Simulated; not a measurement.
(1) Predict a relaxed structure of [W(C7H7)(CO)3]+ (C₁₀H₇O₃W⁺), charge 1, singlet, at r2SCAN-D4/def2-SVP.

Answers

(1) 
```xyz
21

W    -0.248    0.188   -0.567
C    -0.666   -1.543    1.003
C     0.557   -1.844    0.373
C     1.669   -0.974    0.146
C     1.855    0.370    0.542
C     0.912    1.216    1.186
C    -0.382    0.912    1.700
C    -1.088   -0.304    1.584
H    -1.424   -2.332    0.974
H     0.630   -2.836   -0.083
H     2.473   -1.398   -0.465
H     2.777    0.850    0.204
H     1.211    2.265    1.272
H    -0.936    1.752    2.127
H    -2.125   -0.282    1.934
C    -2.172    0.030   -1.221
O    -3.256   -0.063   -1.577
C     0.276   -0.412   -2.442
O     0.580   -0.756   -3.491
C    -0.307    2.053   -1.377
O    -0.336    3.107   -1.824
```
The metal has 10 neighbours: C 2.37 Å, C 2.38 Å, C 2.35 Å, C 2.38 Å, C 2.34 Å, C 2.38 Å, C 2.36 Å, C 2.04 Å, C 2.04 Å, C 2.03 Å. This is one stationary point.

In the def2 sets W takes a core potential; there is no spin–orbit coupling.

Time and hardware: the r2SCAN-D4/def2-SVP relaxation behind this (21 atoms in its input) took 43 s of wall time on 4 threads of Arm Neoverse V2. Command: `dft run in.yaml --threads 4 --pin off --events-out ev --progress --plain --max-ram 6963MiB`. The host was shared with other jobs. The program was a development build.
